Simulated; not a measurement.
Here is a job for the program.
Input:
```yaml
crystal:
  periodic: [false, false, false]
  atoms:
    - {symbol: C, position_ang: [0.07930123, -0.13327712, -1.11611851]}
    - {symbol: C, position_ang: [-0.03393615, -0.03154543, 0.19904294]}
    - {symbol: H, position_ang: [0.01299642, 0.98930222, -1.68108191]}
    - {symbol: H, position_ang: [0.02050736, -0.99303262, -1.76025913]}
    - {symbol: O, position_ang: [-0.03036214, 0.14515251, 1.15597083]}
basis:
  gaussian:
    orbitals: STO-3G
hamiltonian:
  xc: pbe
relax: {}
```

Task: What does this run give for the number of basis functions, total energy at the end of the optimisation, dipole moment, Mulliken (on the basis functions themselves) charges in atom order?

Result: 
The number of basis functions is 17 and the total energy at the end of the optimisation is -150.4158 Eh. The dipole moment comes out as 0.63 D and the Mulliken (on the basis functions themselves) charges in atom order comes out as C1 -0.26, C2 0.15, H3 0.10, H4 0.10, O5 -0.10.
